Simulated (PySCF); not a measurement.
Several molecules and their computed UV-vis stick spectra, shuffled. The calculation used TDDFT wB97X-D/def2-SVPD, vertical, gas phase, core orbitals frozen in the response (PySCF 2.14.0, density-fitted response routines). Geometries: PBE0-D3(BJ)/def2-SVP; one conformer of each isolated species. Triplets are in the Tamm–Dancoff approximation.

A. `CP1CC[SiH](F)CC1`
B. `COC(F)(F)C(F)(F)F`
C. `CC[Si@H](Cl)[SiH2][SiH2]NC`
D. `[BH3-][P@@H+]1C[C@@H](F)C[C@@H]1C`

Lowest singlet levels (six at most, fewer where fewer were computed) with oscillator strengths:

1. 6.44 eV (f 0.081); 6.70 eV (f 0.030); 6.71 eV (f 0.099); 7.44 eV (f 0.203); 7.54 eV (f 0.000); 7.58 eV (f 0.036); T1 5.52 eV
2. 5.72 eV (f 0.001); 6.25 eV (f 0.013); 6.57 eV (f 0.020); 6.64 eV (f 0.055); 6.83 eV (f 0.030); 6.96 eV (f 0.014); T1 5.42 eV
3. 7.69 eV (f 0.024); 7.70 eV (f 0.005); 7.91 eV (f 0.013); 8.00 eV (f 0.020); 8.02 eV (f 0.032); 8.24 eV (f 0.111); T1 7.09 eV
4. 9.40 eV (f 0.013); 9.87 eV (f 0.010); 10.45 eV (f 0.044); 10.56 eV (f 0.064); 10.95 eV (f 0.000); 10.97 eV (f 0.041); T1 9.29 eV

Question: Match each spectrum to its molecule.

Answer: 1 = A, 2 = C, 3 = D, 4 = B.
- A: S1 at 6.44 eV, HOMO→LUMO (63%), HOMO→LUMO+1 (13%), HOMO→LUMO+3 (11%); Löwdin shares by element: HOMO phosphorus 60%, carbon 30% or more; LUMO carbon 25% or more, silicon 16% (atoms not listed hold the other 58%); HOMO -8.42 and LUMO 2.06 eV; point group Cs, 1 of its 6 listed states under f = 0.0005.
- B: S1 at 9.40 eV, HOMO→LUMO (93%); Löwdin shares by element: HOMO oxygen 56%, carbon 16% or more, hydrogen 15% or more; LUMO carbon 31% or more, hydrogen 28% (atoms not listed hold the other 41%); HOMO -11.62 and LUMO 2.17 eV.
- C: S1 at 5.72 eV, HOMO→LUMO+1 (42%), HOMO→LUMO (39%), HOMO→LUMO+2 (10%); Löwdin shares by element: HOMO nitrogen 52%, silicon 11% or more, carbon 10% or more, hydrogen 7% or more (atoms not listed hold the other 19%); LUMO silicon 55%, chlorine 12% (atoms not listed hold the other 33%); HOMO -8.69 and LUMO 1.37 eV.
- D: S1 at 7.69 eV, HOMO-1→LUMO (20%), HOMO→LUMO (14%), HOMO→LUMO+1 (14%); Löwdin shares by element: HOMO boron 33%, hydrogen 26% or more, phosphorus 14%, carbon 11% or more (atoms not listed hold the other 16%); LUMO phosphorus 13%, hydrogen 13% or more, boron 10%, carbon 7% or more (atoms not listed hold the other 58%); HOMO -10.02 and LUMO 1.87 eV.

Run times: 4 timed runs behind this (TDDFT wB97X-D/def2-SVPD; inputs of 12 to 22 atoms) took 2.3 to 8.8 min of wall time each, on one thread of Arm Neoverse V1 (where recorded). Some hosts were shared with other jobs, which can slow a run.
